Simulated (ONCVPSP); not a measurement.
**Debugging a pseudopotential input (Np, ONCVPSP 4.0.1)**

Command:

```bash
oncvpspnr.x < Np.dat > Np.out
```

Input:

```
# ATOM AND REFERENCE CONFIGURATION
# atsym  z   nc   nv     iexc    psfile
  Np 93.00   13    6  -001012      upf
#
#   n    l    f
    1    0    2.00
    2    0    2.00
    2    1    6.00
    3    0    2.00
    3    1    6.00
    3    2   10.00
    4    0    2.00
    4    1    6.00
    4    2   10.00
    4    3   14.00
    5    0    2.00
    5    1    6.00
    5    2   10.00
    5    3    4.00
    6    0    2.00
    6    1    6.00
    6    2    1.00
    7    0    1.50
    7    1    0.50
#
# PSEUDOPOTENTIAL AND OPTIMIZATION
# lmax
    3
#
#   l,   rc,      ep,       ncon, nbas, qcut
    0    3.05    0.00    4    8    4.00
    1    2.95    0.00    5    8    4.60
    2    2.65    0.00    5    9    3.80
    3    1.45    0.00    4    8   11.50
#
# LOCAL POTENTIAL
# lloc, lpopt,  rc(5),   dvloc0
    4    5    1.45   -1.00
#
# VANDERBILT-KLEINMAN-BYLANDER PROJECTORs
# l, nproj, debl
    0    2    2.20
    1    3    1.80
    2    2    1.70
    3    2    4.00
#
# MODEL CORE CHARGE
# icmod, fcfact, rcfact
    3    5.25    1.60
#
# LOG DERIVATIVE ANALYSIS
# epsh1, epsh2, depsh
    5.00   -3.00    0.02
#
# OUTPUT GRID
# rlmax, drl
    6.00    0.01
#
# TEST CONFIGURATIONS
# ncnf
    4
# nvcnf
#   n    l    f
    6
    5    3    4.00
    6    0    2.00
    6    1    6.00
    6    2    1.00
    7    0    2.00
    7    1    0.00
#
    6
    5    3    4.00
    6    0    2.00
    6    1    6.00
    6    2    1.00
    7    0    1.00
    7    1    0.00
#
    6
    5    3    4.00
    6    0    2.00
    6    1    6.00
    6    2    1.00
    7    0    0.00
    7    1    0.00
#
    6
    5    3    4.00
    6    0    2.00
    6    1    6.00
    6    2    1.50
    7    0    1.50
    7    1    0.00
#
```

This is an input that runs to its end, with one change: epsh1 and epsh2 swapped. The unchanged file is no sound one. Note: ghosts flagged at negative energy: s at -99.4 eV; GHOST(+) flagged for p at 95.3 eV, d at 109.6 eV. A true bound ghost makes a file unfit for plane-wave use.

Q: How does the run end?

A: The program refuses the input: "test_data: must have epsh2 > epsh1". (oncvpspnr.x prints a scalar-relativistic banner.)

```
ONCVPSP  (Optimized Norm-Conservinng Vanderbilt PSeudopotential)
scalar-relativistic version 4.0.1

test_data: must have epsh2 > epsh1
ERROR: test_data found   1 ERROR; stopping
```
